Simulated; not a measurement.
Tc(CF3)(CO)5 (TcC₆O₅F₃), 15 atoms. Hardware: 4 threads of Intel Xeon on a shared host.

In the def2 sets Tc takes a core potential; there is no spin–orbit coupling. Correlated methods freeze 14 core orbitals; core or outer-core shells of Tc are correlated, in sets that lack core-valence functions.

(1) How many basis functions does each of these runs have, and roughly what does it cost? HF/STO-3G, charge 0 singlet, energy, from earlier orbitals; B97M-V/def2-TZVP, charge 0 singlet, energy and forces, from earlier orbitals; PBE-D4/def2-SVP, charge 0 singlet, energy, from earlier orbitals; r2SCANh-D4/def2-TZVP, charge 0 singlet, energy, from earlier orbitals; PBE0-D4/def2-SVP, charge 0 singlet, energy, from earlier orbitals; MP2/def2-SVP, charge 0 singlet, energy, from earlier orbitals; r2SCAN-D4/def2-TZVP, charge 0 singlet, energy, from earlier orbitals; PBE0-D4/def2-TZVP, charge 0 singlet, energy and forces, from earlier orbitals; PBE-D4/def2-SVP, charge 0 singlet, relaxation, 7 steps; PBE0-D4/def2-TZVP, charge 1 doublet at the geometry of the charge 0 singlet, energy; r2SCAN-D4/def2-TZVP, charge 1 doublet at the geometry of the charge 0 singlet, energy, from earlier orbitals; PBE-D4/def2-TZVP, charge -1 doublet at the geometry of the charge 0 singlet, energy.

Results:

(1) Other jobs shared the machine, so times can vary by a factor of up to 3. A dash marks memory too small to be measured apart from the calling script's.

```tsv
run	functions	fitting or Cholesky vectors	wall time	peak host memory (GiB)
HF/STO-3G, charge 0 singlet, energy, from earlier orbitals	97	1361	7 s	–
PBE-D4/def2-SVP, charge 0 singlet, energy, from earlier orbitals	227	2429	7.5 s	–
PBE0-D4/def2-SVP, charge 0 singlet, energy, from earlier orbitals	227	2456	14 s	1.3
MP2/def2-SVP, charge 0 singlet, energy, from earlier orbitals	227	2231	16 s	0.79
r2SCAN-D4/def2-TZVP, charge 0 singlet, energy, from earlier orbitals	474	2657	29 s	1.3
PBE-D4/def2-SVP, charge 0 singlet, relaxation, 7 steps	227	2429	49 s	–
r2SCANh-D4/def2-TZVP, charge 0 singlet, energy, from earlier orbitals	474	2657	56 s	2.6
PBE-D4/def2-TZVP, charge -1 doublet at the geometry of the charge 0 singlet, energy	474	2657	62 s	1.5
B97M-V/def2-TZVP, charge 0 singlet, energy and forces, from earlier orbitals	474	2657	67 s	1.5
PBE0-D4/def2-TZVP, charge 0 singlet, energy and forces, from earlier orbitals	474	2677	70 s	2.6
r2SCAN-D4/def2-TZVP, charge 1 doublet at the geometry of the charge 0 singlet, energy, from earlier orbitals	474	2657	3.4 min	3.5
PBE0-D4/def2-TZVP, charge 1 doublet at the geometry of the charge 0 singlet, energy	474	2677	11 min	3.6
```
